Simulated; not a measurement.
Ca2+, configuration [Ne] 3s1.75 3p6 4f0.25 (fractional occupations, a model configuration). Method: non-relativistic Kohn-Sham, TPSS, spin-polarised, spherical densities, point nucleus; open shells are filled with parallel spins first; meta-GGA in the generalised Kohn-Sham scheme; computed with a radial shooting solver on a logarithmic mesh with Libxc functionals.

Normalised radial functions P(r) = r R(r), r in bohr:

| r | 2p down | 3s up | 3s down |
|---|---|---|---|
| 0.01222 | 0.0329 | 0.1719 | 0.1717 |
| 0.01411 | 0.0430 | 0.1907 | 0.1904 |
| 0.01629 | 0.0562 | 0.2101 | 0.2098 |
| 0.01882 | 0.0731 | 0.2295 | 0.2292 |
| 0.02173 | 0.0948 | 0.2484 | 0.2481 |
| 0.0253 | 0.1241 | 0.2666 | 0.2662 |
| 0.02922 | 0.1593 | 0.2809 | 0.2805 |
| 0.03374 | 0.2035 | 0.2908 | 0.2904 |
| 0.03897 | 0.2581 | 0.2945 | 0.2940 |
| 0.045 | 0.3251 | 0.2897 | 0.2893 |
| 0.05197 | 0.4059 | 0.2741 | 0.2738 |
| 0.06002 | 0.5020 | 0.2455 | 0.2452 |
| 0.06932 | 0.6141 | 0.2018 | 0.2015 |
| 0.08006 | 0.7419 | 0.1413 | 0.1411 |
| 0.09246 | 0.8838 | 0.0638 | 0.0637 |
| 0.1068 | 1.0362 | -0.0296 | -0.0296 |
| 0.1233 | 1.1934 | -0.1354 | -0.1352 |
| 0.1424 | 1.3474 | -0.2474 | -0.2471 |
| 0.1645 | 1.4873 | -0.3564 | -0.3559 |
| 0.1899 | 1.6001 | -0.4502 | -0.4495 |
| 0.2194 | 1.6724 | -0.5144 | -0.5137 |
| 0.2533 | 1.6915 | -0.5344 | -0.5336 |
| 0.2926 | 1.6496 | -0.4978 | -0.4970 |
| 0.3379 | 1.5450 | -0.3968 | -0.3961 |
| 0.3902 | 1.3829 | -0.2309 | -0.2304 |
| 0.4507 | 1.1755 | -0.0093 | -0.0090 |
| 0.5205 | 0.9422 | 0.2482 | 0.2481 |
| 0.6011 | 0.7072 | 0.5129 | 0.5123 |
| 0.6942 | 0.4940 | 0.7530 | 0.7518 |
| 0.8017 | 0.3177 | 0.9346 | 0.9331 |
| 0.9259 | 0.1863 | 1.0308 | 1.0294 |
| 1.069 | 0.0987 | 1.0291 | 1.0284 |
| 1.235 | 0.0466 | 0.9410 | 0.9409 |
| 1.426 | 0.0192 | 0.7906 | 0.7912 |
| 1.647 | 0.0068 | 0.6074 | 0.6086 |
| 1.902 | 0.0020 | 0.4230 | 0.4246 |
| 2.197 | 0.0005 | 0.2657 | 0.2673 |
| 2.557 | 0.0001 | 0.1447 | 0.1459 |
| 2.953 | 0.0000 | 0.0718 | 0.0725 |
| 3.411 | 0.0000 | 0.0310 | 0.0313 |
| 3.939 | 0.0000 | 0.0112 | 0.0114 |
| 4.549 | 0.0000 | 0.0034 | 0.0035 |
| 5.254 | 0.0000 | 0.0009 | 0.0009 |
| 6.068 | 0.0000 | 0.0002 | 0.0002 |
| 7.008 | 0.0000 | 0.0000 | 0.0000 |
| 8.093 | 0.0000 | 0.0000 | 0.0000 |
| 9.346 | 0.0000 | 0.0000 | 0.0000 |
| 10.79 | 0.0000 | 0.0000 | 0.0000 |
| 12.47 | 0.0000 | 0.0000 | 0.0000 |
| 14.4 | 0.0000 | 0.0000 | 0.0000 |
| 16.63 | 0.0000 | 0.0000 | 0.0000 |
| 19.2 | 0.0000 | 0.0000 | 0.0000 |
| 22.18 | 0.0000 | 0.0000 | 0.0000 |

2p down: eigenvalue -354.71 eV, 0 radial nodes, <r> = 0.328 bohr, 90 % of the charge inside 0.541 bohr. 3s up: eigenvalue -65.844 eV, 2 radial nodes at r = 0.102, 0.453 bohr, <r> = 1.15 bohr, 90 % of the charge inside 1.71 bohr. 3s down: eigenvalue -65.415 eV, 2 radial nodes at r = 0.102, 0.453 bohr, <r> = 1.15 bohr, 90 % of the charge inside 1.72 bohr.

Empty levels of this run are not shown, since the potential may be unsettled where no density lies.

Timing: the calculation behind this took 2 s of wall time on one thread (processor not recorded).
